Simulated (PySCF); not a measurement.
Bonds: In1-S2, In1-C5, In1-C9, In1-C13. S2 carries H3, H4; C5 carries H6, H7, H8; C9 carries H10, H11, H12; C13 carries H14, H15, H16.

Geometry: PBE0-D3(BJ)/def2-SVP; GIAO absolute shieldings from PySCF 2.14, gas phase, scalar relativity only through the core potential, averaged over equivalent atoms.

At KT2/pcSseg-1 (def2-TZVP on In) (180 basis functions, 2.2 min wall time (93 s CPU) on 1 thread of an Intel Xeon, shared host):
```tsv
atoms	σ (ppm)
S2	678.8
H3/H4	29.70
H6/H7/H8/H10/H11/H12/H14/H15/H16	31.31
C5/C9/C13	188.2
```

Q: Predict the values at PBE0/pcSseg-1 (def2-TZVP on In) on the same geometry.

A: 
```csv
atoms,σ at PBE0/pcSseg-1 (def2-TZVP on In),change
S2,677.0,-1.8
H3/H4,29.66,-0.04
H6/H7/H8/H10/H11/H12/H14/H15/H16,31.49,+0.18
C5/C9/C13,191.8,+3.6
```

The largest change is at C5/C9/C13 (carbon bonded to In, 3 H). Cost: 180 basis functions, 110 s wall time (76 s CPU) on 1 thread of an Intel Xeon, shared host.

In is described by an effective core potential, so it has no shielding of its own here; spin–orbit effects on the atoms bonded to it, which can be large, are absent, and the values of these neighbours are rough.
